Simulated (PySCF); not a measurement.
# Distorted geometries of Dy(HCOO)3

Dy(HCOO)3 (singlet in the valence; each metal's 4f electrons, 9 of them, lie in its core potential, out of spins and levels). PySCF 2.14.0, RKS PBE0, Dy lcecp-1-SVP with ECP55, O def2-SVP, C def2-SVP, H def2-SVP; non-relativistic Hamiltonian with scalar-relativistic core potentials where named; density fitting; no spin-orbit coupling. Relaxed geometry:

```xyz
13

Dy    0.0000    0.0000    0.0000
O     2.0522    0.2417    1.0710
O     2.0522   -0.2417   -1.0710
C     2.6710    0.0000    0.0000
H     3.7809    0.0000    0.0000
O    -1.2354    1.6564    1.0710
O    -0.8168    1.8981   -1.0710
C    -1.3355    2.3132    0.0000
H    -1.8905    3.2744    0.0000
O    -0.8168   -1.8981    1.0710
O    -1.2354   -1.6564   -1.0710
C    -1.3355   -2.3132    0.0000
H    -1.8905   -3.2744    0.0000
```

Q: Order these distorted geometries by energy above the relaxed one, lowest first.
A.
```xyz
13

Dy   -0.0513   -0.1568    0.0837
O     2.1202    0.2238    1.1267
O     2.1668   -0.2214   -1.0834
C     2.6769   -0.0417   -0.0230
H     3.8940    0.1020    0.0509
O    -1.2499    1.6803    1.0363
O    -0.9419    1.9097   -1.0484
C    -1.2706    2.3635   -0.1307
H    -2.0177    3.3302   -0.0417
O    -0.6830   -1.9895    0.9910
O    -1.2406   -1.6629   -0.9145
C    -1.5251   -2.2274   -0.0004
H    -1.8778   -3.3099   -0.0465
```
B.
```xyz
13

Dy    0.1016   -0.0451   -0.1176
O     2.0410    0.3821    1.0507
O     1.6899   -0.3056   -1.2608
C     2.8139    0.1744   -0.0736
H     3.6369   -0.0255    0.0735
O    -0.9495    1.7824    1.1598
O    -0.7969    2.0844   -1.0174
C    -1.2880    2.2809    0.0736
H    -1.7096    3.5126   -0.1326
O    -0.7753   -2.1733    1.1766
O    -1.3346   -1.7142   -0.8506
C    -1.2675   -2.5258    0.0114
H    -2.1618   -3.4273   -0.0932
```
C.
```xyz
13

Dy    0.4552   -0.0373   -0.1421
O     1.7713    0.1065    1.1106
O     1.9105   -0.0659   -0.9555
C     2.7833    0.3709    0.0216
H     3.7002   -0.0725    0.1430
O    -1.1128    1.8805    0.8187
O    -0.9906    1.6821   -0.9226
C    -1.4022    2.1713    0.0914
H    -2.0303    3.2711   -0.0159
O    -0.9114   -1.8425    0.8586
O    -1.3596   -1.7117   -1.0007
C    -1.2017   -2.3560    0.0237
H    -1.6120   -3.3965   -0.0309
```

A: A (4.76 eV), B (8.30 eV), C (31.90 eV).

Q: Which forces (eV/Å) act in the one that lies 31.90 eV up?

A: 
```
Dy   -26.75   -0.53    1.75
O     11.70    3.50    5.33
O     20.44    1.89  -10.16
C    -10.97   -4.18    1.84
H      3.50   -0.42    0.23
O     41.12  -42.15  118.02
O      2.41   -3.14  -14.13
C    -42.70   46.30 -102.47
H      0.08   -1.34   -0.82
O     11.44   14.48   31.24
O      0.12    1.62   -7.32
C    -10.69  -15.30  -23.67
H      0.31   -0.72    0.15
```
Forces carry noise of the integration grid, about 0.01 to 0.03 eV/Å.

An lcecp potential fixes the number of 4f electrons, so in runs with it no electron can move into or out of that shell.

Run times: 4 timed runs behind this (inputs of 13 atoms) took 5.9 to 24 s of wall time each, on 4 threads of AMD EPYC 9R45 (Zen 5). The hosts were shared, so the times are rough.
